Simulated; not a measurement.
Values are calculated unless marked as measured or tabulated.
Species: the magnesium ion Mg4+. Configuration: [He] 2s2 2p4 (the NIST ground configuration).

Level of theory: Dirac Kohn-Sham, PBE, spin-unpolarised, spherical densities, point nucleus; open shells are shared between the two j in proportion to 2j + 1 (a radial shooting solver on a logarithmic mesh with Libxc functionals).

Energy parts (eV):
| part | energy |
|---|---|
| total | -5233.455 |
| kinetic | 5244.226 |
| electron-nucleus | -11885.359 |
| Hartree | 1787.241 |
| exchange-correlation | -379.563 |

Orbitals (lengths in bohr, moments of r in powers of bohr):
| orbital | occ. | eigenvalue (eV) | <r^2> | small-component weight |
|---|---|---|---|---|
| 1s1/2 | 2 | -1359.056 | 0.02293 | 1.79e-03 |
| 2s1/2 | 2 | -160.7410 | 0.4998 | 2.67e-04 |
| 2p1/2 | 1.33333 | -129.0675 | 0.4557 | 2.49e-04 |
| 2p3/2 | 2.66667 | -128.7085 | 0.4580 | 2.48e-04 |
| 3s1/2 | 0 | -46.1028 | 4.002 | 6.49e-05 |

The highest occupied level is 2p3/2 at -128.71 eV. Summed over all electrons, <r^2> = 2.874 bohr^2, which gives a Langevin (diamagnetic) susceptibility term of -2.28 x 10^-6 cm^3/mol.

Time and hardware: the run behind this needed 0.06 s on one thread (processor not recorded).
